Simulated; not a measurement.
Results of a calculation; reference values are marked as such.
Th III, configuration [Rn] 5f1 7s1 (not the ground configuration). Code: a radial shooting solver on a logarithmic mesh with Libxc functionals. Model: scalar-relativistic Kohn-Sham, PBE, spin-polarised, spherical densities, finite nucleus; open shells are filled with parallel spins first (spin-orbit coupling, left out, can overturn this in heavy ions); Fermi nuclear charge, rms radius 5.7848 fm.

X-ray form factor f0, the Fourier transform of the density (f0(0) = 88):

sin(theta)/lambda (1/angstrom),f0 (electrons)
0.05,86.805
0.1,83.700
0.15,79.626
0.2,75.291
0.25,71.055
0.3,67.083
0.4,60.104
0.5,54.221
0.6,49.116
0.8,40.733
1,34.364
1.25,28.223
1.5,23.382
2,17.046

Time and hardware: the run behind this took 0.32 s (wall time) on one thread (processor not recorded).
